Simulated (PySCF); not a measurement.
Which enantiomer?

Level of theory: PySCF, TDDFT CAM-B3LYP/aug-cc-pVDZ circular dichroism and optical rotation, one conformer, gas phase. Geometry: GFN2-xTB.

Singlets 11 and 12 lie within 0.01 eV of each other, so their separate moments and overlaps can depend on how they mix.

Values for one enantiomer of C₄H₅Cl₃Si, R in 10⁻⁴⁰ esu² cm² (velocity form):
| λ (nm) | f | R |
| --- | --- | --- |
| 222 | 0.117 | +23.6 |
| 219 | 0.154 | -50.4 |
| 202 | 0.001 | -0.5 |
| 193 | 0.005 | -5.2 |
| 191 | 0.006 | -16.3 |
| 189 | 0.002 | +1.4 |
| 185 | 0.016 | -6.5 |
| 182 | 0.0006 | -2.8 |
| 180 | 0.006 | +10.2 |
| 173 | 0.003 | +3.3 |
| 172 | 0.018 | +14.2 |
| 172 | 0.021 | +19.1 |
| 168 | 0.023 | -8.1 |
| 166 | 0.003 | -1.8 |
| 165 | 0.011 | -9.8 |
| 162 | 0.036 | +60.9 |

[α] at 589.3 nm: -206 deg dm⁻¹ (g/mL)⁻¹ (origin-invariant length gauge).

Question: Which structure gives these signs?
A. Cl/C=C1/C[C@H](Cl)[Si@@H]1Cl
B. Cl/C=C1/C[C@@H](Cl)[Si@H]1Cl

Answer: B. Its CIP labels in SMILES order are R, S; the other enantiomer gives every sign reversed.

Geometry of Cl/C=C1/C[C@@H](Cl)[Si@H]1Cl as run:
```xyz
13

Cl    3.163    1.076    0.287
C     2.082   -0.241    0.060
C     0.774   -0.065   -0.019
C    -0.295   -1.115   -0.221
C    -1.525   -0.187   -0.233
Cl   -2.695   -0.574    1.060
Si   -0.431    1.393    0.050
Cl   -0.658    2.332    1.793
H     2.577   -1.200   -0.006
H    -0.175   -1.663   -1.155
H    -0.326   -1.835    0.596
H    -2.089   -0.243   -1.162
H    -0.407    2.325   -1.068
```

The PySCF run behind this (13 atoms in its input) needed 3.9 min (wall time) on one thread of Arm Neoverse V1, with a peak memory of 1.2 GiB. The host was shared with other jobs.
